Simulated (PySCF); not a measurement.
Electron correlation in Bk⁶¹⁺ (berkelium, charge +61)

[Kr], closed-shell 1S. All numbers are calculated (PySCF 2.14, scalar relativity by spin-free X2C-1e, in an uncontracted even-tempered set (18 s from 9.8 bohr⁻², ratio 2.5; 14 p from 13 bohr⁻², ratio 2.5; 8 d from 23 bohr⁻², ratio 2.5; 4 f from 63 bohr⁻², ratio 2.7; 4 g from 95 bohr⁻², ratio 2.7)). Frozen: [Ne]; 26 electrons correlated; the 32 highest virtual orbitals of each spin left out.

```json
{"level": "CCSD", "correlation energy (mhartree)": "-1323.6"}
{"level": "(T)", "correlation energy (mhartree)": "-1.90"}
{"level": "CCSD(T)", "correlation energy (mhartree)": "-1325.5"}
```

Diagnostics: T1 = 0.00015, D1 = 0.0004, largest double amplitude 0.018.

Cost of the coupled-cluster step: 96 s of wall time on 2 threads of Neoverse-V1 (shared host), for 26 correlated electrons.

Iterations:

```
CC2 = 0
CCSD nocc = 13, nmo = 127
frozen orbitals [0, 1, 2, 3, 4, 132, 133, 134, 135, 136, 137, 138, 139, 140, 141, 142, 143, 144, 145, 146, 147, 148, 149, 150, 151, 152, 153, 154, 155, 156, 157, 158, 159, 160, 161, 162, 163]
max_cycle = 100
direct = 0
conv_tol = 1e-08
conv_tol_normt = 1e-06
diis_space = 8
diis_start_cycle = 0
Init t2, MP2 energy = -29008.6142719482  E_corr(MP2) -1.34324626110954
Init E_corr(CCSD) = -1.34324626110959
cycle = 1  E_corr(CCSD) = -1.32165585937313  dE = 0.0215904017  norm(t1,t2) = 0.00260527
cycle = 2  E_corr(CCSD) = -1.32353923919914  dE = -0.00188337983  norm(t1,t2) = 0.000424334
cycle = 3  E_corr(CCSD) = -1.32355743344713  dE = -1.8194248e-05  norm(t1,t2) = 5.30068e-05
cycle = 4  E_corr(CCSD) = -1.32356759423869  dE = -1.01607916e-05  norm(t1,t2) = 2.08557e-06
cycle = 5  E_corr(CCSD) = -1.32356702271419  dE = 5.71524501e-07  norm(t1,t2) = 7.90339e-08
cycle = 6  E_corr(CCSD) = -1.32356702283665  dE = -1.22458488e-10  norm(t1,t2) = 2.26221e-09
CCSD converged
E(CCSD) = -29008.59459270988  E_corr = -1.32356702283665
CCSD(T) correction = -0.00189615290869565
```

At this charge the one-electron X2C treatment keeps the bare 1/r₁₂, with no two-electron picture change or Breit term. The effect here is smaller than on the frozen 1s shell; and a scalar Hamiltonian misses the large spin-orbit splitting of the p shells, which matters for ns² → np² pairs.
